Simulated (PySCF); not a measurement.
## Vertical ionisation of several complexes

Computed with PySCF 2.14.0, BP86, def2-SVP on the ligands and scalar-relativistic core potentials on the metal (def2; Stuttgart 1997 for actinides; CRENBL for Ra), no spin-orbit coupling, vacuum. One electron is taken off at the relaxed geometry; the lower of the one or two spin states computed is given. Charges are Mulliken's.

The compounds:

```
   compound    state  point group  M–first ligand (Å)
  Pt(C2H4)2  singlet          D2d               2.145
Pb(CH3)2Cl2  singlet           C2               2.254
       HgH2  singlet          D∞h               1.668
   Pt(H2S)2  singlet           C2               2.254
   Ra(NO2)2  singlet          D2d               2.740
    Pb(OH)4  singlet           S4               2.122
```

Task: Order them by vertical ionisation energy, lowest first.
A. Pt(H2S)2
B. HgH2
C. Pt(C2H4)2
D. Pb(OH)4
E. Pb(CH3)2Cl2
F. Ra(NO2)2

Result: F (7.71 eV), A (7.85 eV), C (8.44 eV), E (9.35 eV), D (9.95 eV), B (10.56 eV).

Task: What are the other results?

Result: 
```json
{"compound": "Pt(C2H4)2", "ionisation energy (eV)": "8.44", "−ε(HOMO) (eV)": "5.07", "state after": "doublet", "change of charge on M (e)": "0.42", "spin on M after (e)": "0.91"}
{"compound": "Pb(CH3)2Cl2", "ionisation energy (eV)": "9.35", "−ε(HOMO) (eV)": "6.64", "state after": "doublet", "change of charge on M (e)": "0.09", "spin on M after (e)": "0.00"}
{"compound": "HgH2", "ionisation energy (eV)": "10.56", "−ε(HOMO) (eV)": "7.01", "state after": "doublet", "change of charge on M (e)": "0.39", "spin on M after (e)": "0.00"}
{"compound": "Pt(H2S)2", "ionisation energy (eV)": "7.85", "−ε(HOMO) (eV)": "4.36", "state after": "doublet", "change of charge on M (e)": "0.59", "spin on M after (e)": "0.92"}
{"compound": "Ra(NO2)2", "ionisation energy (eV)": "7.71", "−ε(HOMO) (eV)": "4.90", "state after": "doublet", "change of charge on M (e)": "0.27", "spin on M after (e)": "0.02"}
{"compound": "Pb(OH)4", "ionisation energy (eV)": "9.95", "−ε(HOMO) (eV)": "6.93", "state after": "doublet", "change of charge on M (e)": "0.17", "spin on M after (e)": "-0.05"}
```

One start shape was tried for each compound. Distances are means of the shortest metal–ligand contacts. Open shells may have lower solutions than those found. Unstable modes were found for Pb(CH3)2Cl2, Ra(NO2)2.

Timing: 18 timed runs behind this (inputs of 3 to 13 atoms) took 0.4 s to 3.6 min of wall time each (median 13 s), on 2 threads of various Arm Neoverse and Intel Xeon processors. The hosts were shared, so the times are rough.
